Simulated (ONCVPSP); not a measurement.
**Pseudopotential generation for Ca (Z = 20): ONCV, PBEsol, non-relativistic.**

* Element: Ca
* Generator: ONCVPSP 4.0.1
* Type: optimised norm-conserving Vanderbilt (ONCV)
* Functional: PBEsol
* Relativity: non-relativistic
* Frozen core: [Ar]
* Valence charge: 2
* Reference configuration: 4s2
* Partial waves: 4s: rc 3.55 bohr, ncon 4, nbas 9, qcut 2.1 1/bohr, 2 projectors, debl 2.7 Ha; p scattering state at 0.21 Ha: rc 3.50 bohr, ncon 4, nbas 8, qcut 2.8 1/bohr, 2 projectors, debl 0.7 Ha; d scattering state at 0.44 Ha: rc 2.70 bohr, ncon 5, nbas 9, qcut 3.6 1/bohr, 2 projectors, debl 3 Ha
* Local potential: polynomial inside 2.05 bohr (lpopt 5, dvloc0 4 Ha)
* Core correction: polynomial model core, fcfact 0.3

In the p channel the program set the typed energies aside and used 0.050, 0.750 Ha. In the d channel the program set the typed energies aside and used -0.076, 2.924 Ha.

All-electron outer shells of the reference configuration (PBEsol, non-relativistic, ld1.x):

| shell | level (eV) | outermost node (bohr) | outermost maximum (bohr) |
| --- | --- | --- | --- |
| 4s | -3.75 | 1.44 | 3.42 |

(1) Estimate the cutoffs (Ha) at which the residual kinetic energy of the hardest occupied pseudo-wave falls to 1 and 0.1 mHa per electron.

(2) What does a ghost test show?

(3) Tests: 4s1; 4s1.5; 4s1 4p1; 3d1 4s0. Which has the largest error in its energy relative to the reference configuration, and how large is it?

Answers

(1) 1.6 Ha and 2.8 Ha. The cutoffs count occupied waves only; projector 2 of the d channel, the hardest unoccupied one, needs 51 Ha at the loose tolerance.

(2) No bound ghost flagged; GHOST(+) flagged for s at 81.7 eV.

(3) 3d1 4s0, with +140 meV (all-electron minus pseudo) on +7.48 eV.

Timing: the ONCVPSP run behind this took 5.5 s (wall time) on one thread (processor not recorded).
